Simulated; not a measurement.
`[CH3][Sb]([CH3])[SH]` + `O[SiH](Cl)[GeH3]` → `CO[SiH](Cl)[GeH3]` + `[CH3][SbH][SH]`  (substitution at a C–Sb bond)

Program: an electronic-structure code. Geometries: PBE0-D4/def2-TZVP. ΔE: electronic, gas phase. CCSD(T)/CBS adds triple-zeta CCSD(T) − MP2 to the extrapolated MP2 energy (def2 sets, frozen cores). DFT in def2-TZVPP. B3LYP here is the variant with VWN-RPA as its local correlation; programs differ in this. Elements past krypton have def2 core potentials. For Ge, Sb outer-core shells are correlated without core-valence functions, which leaves a few kJ/mol of doubt a bond. Scalar relativity is left out up to krypton. Each species was taken in one conformer, which may not be the lowest.

`[CH3][Sb]([CH3])[SH]`:

Cartesian coordinates in Å:
```
C -1.287 0.987 0.480
Sb -0.587 -0.785 -0.520
C 1.297 0.093 -1.082
S 0.264 -1.846 1.497
H -1.517 1.752 -0.265
H -0.520 1.359 1.159
H -2.189 0.751 1.044
H 1.756 0.571 -0.217
H 1.959 -0.684 -1.463
H 1.127 0.836 -1.863
H -0.301 -3.033 1.231
```

`O[SiH](Cl)[GeH3]`:

Cartesian coordinates in Å:
```
O 1.810 -0.260 0.997
Si 0.387 0.524 0.786
Cl 0.711 2.437 0.079
Ge -1.037 -0.553 -0.788
H 2.363 -0.414 0.229
H -0.195 0.643 2.140
H -1.426 -1.959 -0.302
H -0.299 -0.689 -2.132
H -2.315 0.270 -1.009
```

`CO[SiH](Cl)[GeH3]`:

Cartesian coordinates in Å:
```
C -1.602 -0.907 0.950
O -0.798 -1.159 -0.182
Si -0.097 0.024 -1.067
Cl 0.487 -0.840 -2.831
Ge 1.824 0.936 0.004
H -1.004 -0.539 1.791
H -2.073 -1.845 1.244
H -2.388 -0.175 0.731
H -1.103 1.074 -1.385
H 1.452 1.478 1.397
H 2.397 2.096 -0.824
H 2.905 -0.143 0.173
```

`[CH3][SbH][SH]`:

Cartesian coordinates in Å:
```
C 0.447 1.070 0.017
Sb 0.581 -0.868 0.950
S -1.728 -1.539 0.603
H -0.142 1.723 0.660
H -0.026 0.994 -0.962
H 1.452 1.481 -0.093
H 1.185 -1.617 -0.469
H -1.769 -1.243 -0.706
```

CCSD(T)/CBS gives +1.02 eV.

(1) Another level gave +0.92 eV. Which?
A. B2PLYP/def2-TZVPP
B. B3LYP-D4/def2-TZVPP
C. MP2/def2-TZVPP
D. HF/def2-TZVPP

Largest T1 diagnostic among the species: 0.012.

Answers

(1) A. B2PLYP 0.92, MP2/def2-TZVPP 1.07, B3LYP-D4 0.88, HF/def2-TZVPP 0.74 eV.

In def2-TZVPP, CCSD(T) changes the Hartree–Fock value by +0.20 eV (the triples alone add +0.03 eV) and MP2 changes it by +0.32 eV.

CCSD(T)/CBS has its own doubt, a few kJ/mol and more with outer-core shells, so smaller differences from it don't rank the levels.

Wall times of runs on species here (8 to 12 atoms): PBE0-D4/def2-TZVPP single point (4 runs), 3.3 to 13 s each on 2 to 4 threads; B3LYP-D4/def2-TZVPP single point (4 runs), 5.5 to 20 s each on 2 to 4 threads; PBE0-D4/def2-TZVP relaxation (4 runs), 25 to 34 s each on 2 to 4 threads, plus one NVIDIA H100 GPU for one of the runs; CCSD(T)/def2-TZVPP single point (4 runs), 6.5 s to 3.7 min each on 2 to 4 threads, plus one NVIDIA H100 GPU for one of the runs; PBE0-D4/def2-TZVP vibrational analysis, 2.2 min on 2 threads. The processor was Arm Neoverse V1 (where recorded). Some hosts and some GPUs were shared with other jobs. The program was a development build.
